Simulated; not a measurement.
Results of a calculation; reference values are marked as such.
All-electron atom: Zn in [Ar] 3d10 4s1 4f1 (not the ground configuration).

Level of theory: scalar-relativistic Kohn-Sham, SCAN, spin-unpolarised, spherical densities, finite nucleus; meta-GGA in the generalised Kohn-Sham scheme; Fermi nuclear charge, rms radius 3.9283 fm (a radial shooting solver on a logarithmic mesh with Libxc functionals).

Energy parts (hartree):
| part | energy |
|---|---|
| total | -1796.12812 |
| kinetic | 1824.77368 |
| electron-nucleus | -4319.88035 |
| Hartree | 770.75432 |
| exchange-correlation | -71.77577 |

Orbitals (lengths in bohr, moments of r in powers of bohr; r(max) is where P^2 peaks):
orbital  occ.  eigenvalue (hartree)   r(max)
1s          2             -351.4216  0.03292
2s          2             -43.28771   0.1890
2p          6             -37.48621   0.1522
3s          2              -5.21303   0.5883
3p          6              -3.46387   0.5932
3d         10              -0.67835   0.5693
4s          1              -0.45464    1.994
4f          1              -0.01427    17.35

The highest occupied level is 4f at -0.388 eV. Summed over all electrons, <r^2> = 398.2 bohr^2, which gives a Langevin (diamagnetic) susceptibility term of -315 x 10^-6 cm^3/mol. The density falls to 0.001 e/bohr^3 at r = 3.63 bohr. The electron density at the nucleus is 2.531e+04 e/bohr^3 (large components only).

Empty levels of this run are not shown, since the potential may be unsettled where no density lies.

Time and hardware: the run behind this took 0.17 s (wall time) on one thread (processor not recorded).
